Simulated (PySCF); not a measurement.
Job file and geometry (Å, from GFN2-xTB) of an NMR shielding run on `CN(C)C[P@H](C)=S`, C4H12NPS, PySCF, GIAO PBE0/pcSseg-1 NMR shielding, non-relativistic, gas phase; density fitting, a coarse starting grid and PySCF grid level 2 are the driver's defaults:

```
{"job": {"kind": "nmr", "xc": "PBE0", "basis": "pcSseg-1"}, "charge": 0, "multiplicity": 1}
C      1.386961     0.843872    -1.014082
N      0.814182     0.258391     0.180524
C      1.825812     0.034808     1.195053
C      0.060674    -0.937188    -0.126581
P     -1.692583    -0.498621    -0.503447
C     -2.258835     0.341465     1.018115
S     -2.771618    -1.965496    -1.151508
H      2.181905     0.217614    -1.446496
H      1.803973     1.819665    -0.768292
H      0.608193     0.977048    -1.763780
H      2.318218     0.981421     1.412991
H      1.351640    -0.326183     2.106737
H      2.588533    -0.691847     0.879587
H      0.478520    -1.535595    -0.953037
H     -0.001143    -1.594622     0.748907
H     -1.567883     0.594514    -1.364759
H     -1.499371     1.043274     1.355236
H     -2.445217    -0.415967     1.780210
H     -3.191763     0.862696     0.807762
```

**Question.** What does the program print?

**Answer.** 
```
coarse grid: 16096 points
cycle   1  E = -953.2579367758  dE =  7.489e-01  |g| = 4.640e-01  |ddm| = 3.834e+00
cycle   2  E = -953.2247698804  dE =  3.317e-02  |g| = 5.835e-01  |ddm| = 1.795e+00
cycle   3  E = -953.3188801163  dE = -9.411e-02  |g| = 1.024e-01  |ddm| = 1.193e+00
cycle   4  E = -953.3215297218  dE = -2.650e-03  |g| = 3.322e-02  |ddm| = 1.998e-01
cycle   5  E = -953.3218221004  dE = -2.924e-04  |g| = 8.619e-03  |ddm| = 5.459e-02
cycle   6  E = -953.3218387110  dE = -1.661e-05  |g| = 3.407e-03  |ddm| = 1.358e-02
cycle   7  E = -953.3218409110  dE = -2.200e-06  |g| = 7.391e-04  |ddm| = 3.244e-03
final grid: 143960 points
cycle   8  E = -953.3647803461  dE = -3.580e-05  |g| = 9.871e-03  |ddm| = 3.102e-02
cycle   9  E = -953.3647659947  dE =  1.435e-05  |g| = 1.219e-02  |ddm| = 2.321e-02
cycle  10  E = -953.3648046598  dE = -3.867e-05  |g| = 1.465e-03  |ddm| = 1.587e-02
cycle  11  E = -953.3648052143  dE = -5.545e-07  |g| = 1.804e-04  |ddm| = 2.353e-03
cycle  12  E = -953.3648052211  dE = -6.798e-09  |g| = 4.092e-05  |ddm| = 2.365e-04
cycle  13  E = -953.3648052214  dE = -3.115e-10  |g| = 2.191e-05  |ddm| = 7.469e-05
converged SCF energy = -953.3648052214

GIAO shielding tensors (ppm)
atom      isotropic    diamagn.    paramagn.     s11        s22        s33       span
  0 C      140.014     248.015    -108.002    112.006    124.058    183.976     71.970
  1 N      231.077     323.812     -92.735    194.895    234.534    263.803     68.908
  2 C      137.160     246.659    -109.499    108.735    117.782    184.963     76.228
  3 C      118.904     255.955    -137.051     87.440    102.469    166.802     79.362
  4 P      327.538     964.062    -636.524    228.585    272.977    481.052    252.466
  5 C      167.105     256.118     -89.013    151.489    158.369    191.459     39.970
  6 S      780.073    1056.803    -276.730    671.446    821.495    847.279    175.833
  7 H       29.851      30.532      -0.681     26.582     27.008     35.963      9.381
  8 H       29.370      30.781      -1.410     24.950     26.627     36.534     11.583
  9 H       29.278      31.947      -2.668     24.192     28.821     34.823     10.631
 10 H       29.327      30.212      -0.885     25.221     26.214     36.547     11.326
 11 H       29.311      31.201      -1.890     24.480     27.754     35.698     11.218
 12 H       29.569      29.899      -0.330     26.062     26.809     35.835      9.773
 13 H       29.108      33.010      -3.902     25.538     29.269     32.518      6.980
 14 H       29.312      34.082      -4.770     25.882     29.741     32.312      6.430
 15 H       24.896      30.268      -5.372     20.772     23.179     30.736      9.964
 16 H       29.560      33.332      -3.772     23.774     29.859     35.049     11.275
 17 H       30.636      30.444       0.191     27.814     28.142     35.950      8.136
 18 H       30.097      28.652       1.444     26.328     27.472     36.490     10.162
```

**Question.** Turn these shieldings into chemical shifts. Chemical shifts δ = σref − σ; TMS for ¹³C (186.93 ppm), ¹H (31.72 ppm); ¹⁵N (267.73 ppm) vs NH3; H3PO4 for ³¹P (318.38 ppm); ³³S (503.73 ppm) against CS2, all at this level.

**Answer.** Averaging equivalent atoms: C 3: 68.0; C 0/2: 48.3; C 5: 19.8; N 1: 36.7; P 4: -9.2; S 6: -276; H 15: 6.82; H 13: 2.61; H 14: 2.41; H 7/8/9/10/11/12: 2.27; H 16/17/18: 1.62 ppm. Experimental scales use liquid or dissolved standards, which lie at an offset from isolated NH3 (liquid NH3: subtract about 20 ppm) and H3PO4.

Size and cost of the density-fitted run: 193 basis functions, of the order of 60 core-seconds.
